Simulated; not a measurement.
All-electron atom: the lead ion Pb4+ in [Kr] 4d10 4f14 5s1 5p6 5d10 5f1 (not the ground configuration). Method: scalar-relativistic Kohn-Sham, BLYP, spin-polarised, spherical densities, finite nucleus; open shells are filled with parallel spins first (spin-orbit coupling, left out, can overturn this in heavy ions); Fermi nuclear charge, rms radius 5.5012 fm; computed with a radial shooting solver on a logarithmic mesh with Libxc functionals.

Local quantities along the radius. ELF = 1/(1 + alpha^2) is the electron localisation function; alpha = (tau - tau_W)/tau_unif compares the Pauli kinetic energy density with that of the uniform gas (summed over spins). tau is taken from the large components.

r (bohr)	ELF	alpha
0.001124	0.999	0.02328
0.001523	0.999	0.02612
0.002081	0.999	0.03079
0.00282	0.999	0.03829
0.003821	0.997	0.05122
0.005179	0.994	0.07521
0.007019	0.985	0.1241
0.009513	0.948	0.2346
0.01289	0.800	0.5001
0.01747	0.481	1.038
0.02387	0.335	1.409
0.03235	0.516	0.9689
0.04384	0.727	0.6128
0.05942	0.665	0.7096
0.08053	0.377	1.287
0.1091	0.481	1.038
0.1479	0.712	0.6357
0.2005	0.452	1.101
0.2739	0.371	1.301
0.3712	0.712	0.6367
0.503	0.566	0.8752
0.6817	0.288	1.571
0.9239	0.605	0.8087
1.252	0.624	0.7762
1.697	0.295	1.545
2.3	0.044	4.688
3.142	0.015	7.981
4.258	0.007	12.16
5.771	0.001	36.20
7.822	0.000	263.0

On this mesh the ELF has minima near r = 0.024, 0.094, 0.23, 0.68 bohr, which separate the shells, and maxima near 0.051 (0.74), 0.15 (0.71), 0.37 (0.71), 1.1 (0.67).

Self-consistent cycle (total energy in hartree, residual of the potential): 1: -20826.62561, 3e+01; 2: -20859.37490, 1e+01; 3: -20867.41034, 1e+00; 4: -20867.25582, 1e+00; 5: -20867.37520, 3e-02; 6: -20867.38223, 1e-02; 7: -20867.38227, 8e-03; 8: -20867.38232, 2e-03; 9: -20867.38233, 7e-05; 10: -20867.38233, 3e-05; 11: -20867.38233, 1e-05; 12: -20867.38233, 7e-06; 13: -20867.38233, 4e-08; 14: -20867.38233, 4e-09.

The calculation behind this took 0.37 s of wall time on one thread of Arm Neoverse N1. The host was shared with other jobs, which can slow a run.
